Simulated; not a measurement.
Coulomb parameter of the 6d shell of neutral hassium in the model configuration [Rn] 5f14 6d6.5 7s1.5, as a second difference U = [E(n + 0.5) + E(n - 0.5) - 2 E(n)] / (0.5)^2 with all orbitals relaxed. "Bare": the charge of the atom changes with n. "Screened": the 7s shell takes up the change at fixed total charge, which measures U(6d,6d) + U(7s,7s) - 2 U(6d,7s). Calculated with a radial shooting solver on a logarithmic mesh with Libxc functionals: scalar-relativistic Kohn-Sham, LDA (Slater exchange, Perdew-Wang correlation), spin-unpolarised, spherical densities, finite nucleus; Fermi nuclear charge, rms radius 5.97 fm (estimated from 0.836 A^(1/3) + 0.57 fm).

start: configuration [Rn] 5f14 6d6.5 7s1.5; E - E(n) (eV) 0.000
bare +0.5: configuration [Rn] 5f14 6d7 7s1.5; E - E(n) (eV) -1.536
bare -0.5: configuration [Rn] 5f14 6d6 7s1.5; E - E(n) (eV) 3.542
screened +0.5: configuration [Rn] 5f14 6d7 7s1; E - E(n) (eV) 1.390
screened -0.5: configuration [Rn] 5f14 6d6 7s2; E - E(n) (eV) -1.306

U(bare) = 8.025 eV, U(screened by 7s) = 0.337 eV, against the Slater integral F0(6d,6d) = 11.738 eV with frozen orbitals. The step up makes a negative ion, whose loosely bound charge lowers the bare value.

Time and hardware: 5 timed runs behind this took 0.2 to 0.22 s of wall time each (median 0.21 s), on one thread (processor not recorded).
